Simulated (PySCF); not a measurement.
A PySCF script (with the pyscf-properties extension) for the NMR shieldings of SMILES [SiH3]CC[C](=C)[AlH][NH]C, C$_{5}$H$_{14}$AlNSi, on a GFN2-xTB geometry:

```python
import basis_set_exchange as bse
import numpy as np
from pyscf import gto, dft
from pyscf.prop import nmr

atoms = """
C     0.426782   -2.400485    1.636845
C     0.340894   -1.199313    1.068535
C     1.542030   -0.447826    0.565601
C     1.392209   -0.235561   -0.941575
Si    2.694198    0.929878   -1.684411
Al   -1.524256   -0.588539    0.758506
N    -2.039643    1.038757    0.220990
C    -3.400217    1.521304    0.000363
H     1.358050   -2.919061    1.829963
H    -0.476731   -2.916368    1.944541
H     2.469586   -0.986782    0.781954
H     1.592443    0.525074    1.064473
H     0.383133    0.159770   -1.124745
H     1.427807   -1.208878   -1.436808
H     2.437747    1.088542   -3.117403
H     2.612505    2.235469   -1.023254
H     4.031070    0.368787   -1.478264
H    -2.613968   -1.644366    1.047496
H    -1.375664    1.790413    0.050682
H    -3.650454    2.347915    0.673201
H    -3.545859    1.859881   -1.030728
H    -4.092074    0.700774    0.193188
"""
names = dict.fromkeys(["C", "Si", "Al", "N", "H"], "pcSseg-1")
basis = {el: gto.basis.parse(bse.get_basis(n, elements=[el], fmt="nwchem")) for el, n in names.items()}
mol = gto.M(atom=atoms, basis=basis, charge=0, verbose=0)
mf = dft.RKS(mol, xc="PBE0")
mf.grids.level = 2
mf.grids.alignment = dft.numint.BLKSIZE   # the property module wants whole blocks of grid points
mf.conv_tol = 1e-9
mf.kernel()

calc = nmr.RKS(mf)   # GIAO
C = mf.mo_coeff
Co = C[:, mf.mo_occ > 0]
resp = mf.gen_response(singlet=True, hermi=2)
def vind(x):   # induced exchange potential for any number of trial vectors
    d = np.einsum("pi,xij,qj->xpq", C, 2 * x.reshape(-1, C.shape[1], Co.shape[1]), Co, optimize=True)
    return np.einsum("xpq,pi,qj->xij", resp(d - d.transpose(0, 2, 1)), C, Co, optimize=True).ravel()
mo1, _ = nmr.rhf.solve_mo1(calc, with_cphf=vind)
sigma = calc.kernel(mo1)
for i, s in enumerate(sigma):   # ppm
    print("%2d %-2s %9.2f" % (i, mol.atom_pure_symbol(i), np.trace(s) / 3))
```

Task: Give the expected output.

Result: 
```
 0 C      49.04
 1 C      12.64
 2 C     146.40
 3 C     169.45
 4 Si    420.82
 5 Al    361.97
 6 N     197.66
 7 C     151.60
 8 H      25.27
 9 H      25.85
10 H      29.63
11 H      29.47
12 H      30.71
13 H      31.05
14 H      27.77
15 H      27.95
16 H      27.88
17 H      27.20
18 H      29.87
19 H      28.61
20 H      28.59
21 H      28.50
```

These numbers come from an equivalent density-fitted implementation of the same equations, which agrees with the script to about 0.01 ppm for H and up to a few tenths of a ppm for heavy atoms, so last digits may differ.

Size and cost of the density-fitted run: 220 basis functions, 45 s wall time on 1 thread of an Arm Neoverse V2, shared host; peak memory 1.1 GiB.
